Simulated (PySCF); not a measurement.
Someone meant to run PBE/6-31G, TDA run with PySCF on HBF2Se, singlet, at a GFN2-xTB geometry.

The PySCF input:
```python
from pyscf import gto, scf, dft, tdscf

mol = gto.Mole()
mol.atom = '''
    B     0.199300   -0.589442    0.700038
    F     1.334331   -1.241756    0.782258
    F    -0.670424   -0.800518    1.663360
    Se   -0.161590    0.598408   -0.741537
    H    -1.477610    0.981826   -0.298507
'''
mol.basis = '6-31g'
mol.charge = 0
mol.spin = 0
mol.verbose = 4
mol.build()

mf = dft.RKS(mol)
mf.xc = 'pbe'
mf.kernel()
td = mf.TDA()
td.nstates = 5
td.analyze()
td.kernel()
```

What the program printed (banner, timings and long lists left out):

```
    J. P. Perdew, K. Burke, and M. Ernzerhof,  Phys. Rev. Lett. 77, 3865 (1996)
    J. P. Perdew, K. Burke, and M. Ernzerhof,  Phys. Rev. Lett. 78, 1396 (1997)
    J. P. Perdew, K. Burke, and M. Ernzerhof,  Phys. Rev. Lett. 77, 3865 (1996)
    J. P. Perdew, K. Burke, and M. Ernzerhof,  Phys. Rev. Lett. 78, 1396 (1997)
radial grids:
    Treutler-Ahlrichs [JCP 102, 346 (1995); DOI:10.1063/1.469408] (M4) radial grids

becke partition: Becke, JCP 88, 2547 (1988); DOI:10.1063/1.454033
pruning grids: <function nwchem_prune>
grids dens level: 3
symmetrized grids: False
atomic radii adjust function: <function treutler_atomic_radii_adjust>
small_rho_cutoff = 0
Set gradient conv threshold to 3.16228e-05
Initial guess from minao.
tot grids = 72808
init E= -2625.38150669643
  HOMO = -0.285146230378535  LUMO = -0.0529750548442722  gap/eV = 6.31770
cycle= 1 E= -2625.70647029543  delta_E= -0.325  |g|= 0.705  |ddm|= 2.41
  HOMO = -0.222831872400795  LUMO = -0.0166759332664172  gap/eV = 5.60979
cycle= 2 E= -2625.47666989636  delta_E= 0.23  |g|= 1.38  |ddm|= 1.47
  HOMO = -0.233104011061229  LUMO = -0.0276674604921467  gap/eV = 5.59021
cycle= 3 E= -2625.79237149495  delta_E= -0.316  |g|= 0.104  |ddm|= 0.945
  HOMO = -0.248626387445552  LUMO = -0.0293432636814508  gap/eV = 5.96700
cycle= 4 E= -2625.79502480856  delta_E= -0.00265  |g|= 0.0309  |ddm|= 0.186
  HOMO = -0.247981016420591  LUMO = -0.0331353568409027  gap/eV = 5.84625
cycle= 5 E= -2625.79521034914  delta_E= -0.000186  |g|= 0.00931  |ddm|= 0.042
  HOMO = -0.247506856907276  LUMO = -0.0317187648398756  gap/eV = 5.87189
cycle= 6 E= -2625.79523476705  delta_E= -2.44e-05  |g|= 0.00354  |ddm|= 0.0154
  HOMO = -0.247360903777792  LUMO = -0.0316225458771879  gap/eV = 5.87054
cycle= 7 E= -2625.7952369075  delta_E= -2.14e-06  |g|= 0.00118  |ddm|= 0.0029
  HOMO = -0.247279546903774  LUMO = -0.0317118737514739  gap/eV = 5.86590
cycle= 8 E= -2625.79523728472  delta_E= -3.77e-07  |g|= 0.000136  |ddm|= 0.00188
  HOMO = -0.247300553609533  LUMO = -0.03172250065826  gap/eV = 5.86618
cycle= 9 E= -2625.79523728982  delta_E= -5.1e-09  |g|= 1.09e-05  |ddm|= 0.000208
  HOMO = -0.247300192948239  LUMO = -0.0317210669670831  gap/eV = 5.86621
cycle= 10 E= -2625.79523728986  delta_E= -4.18e-11  |g|= 4.12e-06  |ddm|= 2.97e-05
  HOMO = -0.2472997670217  LUMO = -0.0317209818847917  gap/eV = 5.86620
Extra cycle  E= -2625.79523728986  delta_E= -9.09e-13  |g|= 5.82e-06  |ddm|= 1.6e-05
converged SCF energy = -2625.79523728986
Traceback (most recent call last):
  File "input.py", line 22, in <module>
  File "site-packages/pyscf/tdscf/rhf.py", line 416, in analyze
TypeError: unsupported operand type(s) for *: 'NoneType' and 'float'
```

Task: Why isn't this the intended calculation, and what should change?

Result: td.analyze() was called ahead of td.kernel(). The run stops with an error: `TypeError: unsupported operand type(s) for *: 'NoneType' and 'float'`. Mend: kernel first.
```diff
 td.nstates = 5
+td.kernel()
 td.analyze()
-td.kernel()
```
The mended run converges to -2625.79524 Eh.
